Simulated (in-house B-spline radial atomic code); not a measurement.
## Rn⁴⁹⁺: [Kr] 4d1

All numbers are computed (Dirac-Kohn-Sham BP86, spherical fractional occupations; Fermi nucleus of rms radius 5.6915 fm) with a B-spline radial code for spherical atoms, not measured.

Z_r = [3n² - l(l+1)]/(2<r>); Z_e = n√(-2ε); the last column is Slater's effective charge. Values are occupation-weighted means over j. An effective charge above Z reflects the relativistic contraction of the inner shells.

```
shell  electrons   ε (eV)  <r> (bohr)    Z_r    Z_e  Slater
   1s          2  -100900     0.01505  99.69  86.12   85.70
   2s          2   -20427     0.06248  96.04  77.50   81.85
   2p          6   -17928     0.05725  87.34  72.60   81.85
   3s          2  -6826.7      0.1605  84.09  67.20   74.75
   3p          6  -6103.1      0.1619  77.21  63.54   74.75
   3d         10  -5336.9      0.1474  71.22  59.42   64.85
   4s          2  -3188.4      0.3235  74.20  61.23   58.25
   4p          6  -2917.8      0.3345  68.75  58.58   58.25
   4d          1  -2618.1       0.333  63.06  55.49   50.00
```

The least bound orbital is 4d5/2 at -2600 eV, while the most diffuse is 4p3/2 (<r> = 0.3424 bohr against 0.3356 bohr): energy order and size order differ.

Spin-orbit splittings of the orbital energies (j = l + 1/2 above j = l - 1/2 when positive): 2p 2755 eV, 3p 642.6 eV, 3d 135.9 eV, 4p 210.3 eV, 4d 44.4 eV.

For the 1s electron the small component carries 10.9 % of the norm, the zero-frequency Breit interaction raises the level by 405.7 eV, self-energy by 268 eV, and vacuum polarisation lowers it by 60.79 eV.

The calculation behind this took 0.63 s on one thread (processor not recorded).
